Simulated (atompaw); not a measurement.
iodine (I) PAW (atompaw): all-electron and pseudo phase curves

```
Element                 : iodine (I)
Generator               : atompaw 4.2.0.5
Type                    : PAW
Functional              : PBEsol
Relativity              : scalar-relativistic
Frozen core             : [Kr] 4d10
Valence charge          : 7
Reference configuration : 5s2 5p4 (charge +1)
Partial waves           : 5s (bound): rc 1.80 bohr; 5s channel at -1.6 Ry: rc 1.80 bohr; 5p (bound): rc 1.80 bohr; 5p channel at -0.8 Ry: rc 1.80 bohr; 5d channel at 0.4 Ry: rc 1.70 bohr; 5d channel at 2.7 Ry: rc 1.80 bohr
Local potential         : troulliermartins scheme with l = 3 at 0 Ry, radius 1.45 bohr
Core correction         : smooth core density matched at 1.00 bohr
Augmentation charge     : gaussian compensation charge, radius 1.65 bohr; PAW radius 1.80 bohr; waves and projectors: custom polynom gramschmidtortho
```

The phase is arctan(r·u′/u) with u = r·R(r), unwrapped; energies in Ry, scanned from -4 to 5 Ry. A pole is an energy at which the radial function vanishes at the test radius. The pseudo phase is shifted by a multiple of π to meet the all-electron one at the reference energy, and phase errors are pseudo minus all-electron; the curves can meet again beyond the range given. Levels narrower than the energy grid can be missing from the lists of poles.

| channel | radius (bohr) | reference energy (Ry) | poles, all-electron | poles, pseudo | unbroken range about the reference energy with phases within 0.05 rad | phase error 1 Ry above the reference energy (rad) |
| --- | --- | --- | --- | --- | --- | --- |
| s | 1.81 | -1.93 | 3.03 | 2.99 | the whole range | -0.000 |
| p | 1.81 | -1.13 | none | none | the whole range | +0.000 |
| d | 1.81 | 0.40 | none | none | above -3.7 | -0.000 |

Note: ghost states, extra bound levels that the all-electron valence spectrum of the same l lacks: s at -332.8 eV, p at -160.0 eV, d at -68.3 eV. A true bound ghost makes a file unfit for plane-wave use.

Phases in the p channel:

```tsv
E (Ry)	all-electron	pseudo
-4.00	1.191	1.191
-3.76	1.171	1.170
-3.52	1.147	1.147
-3.28	1.120	1.120
-3.04	1.089	1.089
-2.80	1.052	1.052
-2.56	1.008	1.008
-2.32	0.955	0.955
-2.08	0.889	0.889
-1.84	0.808	0.808
-1.60	0.704	0.704
-1.36	0.573	0.573
-1.12	0.405	0.405
-0.88	0.198	0.198
-0.64	-0.040	-0.040
-0.40	-0.287	-0.287
-0.16	-0.515	-0.515
0.08	-0.709	-0.709
0.32	-0.863	-0.863
0.56	-0.985	-0.985
0.80	-1.080	-1.080
1.04	-1.156	-1.156
1.28	-1.217	-1.217
1.52	-1.267	-1.268
1.76	-1.309	-1.309
2.00	-1.344	-1.345
2.24	-1.375	-1.375
2.48	-1.401	-1.402
2.72	-1.424	-1.425
2.96	-1.444	-1.445
3.20	-1.463	-1.464
3.44	-1.479	-1.480
3.68	-1.494	-1.496
3.92	-1.508	-1.510
4.16	-1.520	-1.522
4.40	-1.532	-1.535
4.64	-1.543	-1.546
4.88	-1.554	-1.557
```

Run time: the atompaw run behind this needed 2.2 s on one thread (processor not recorded).
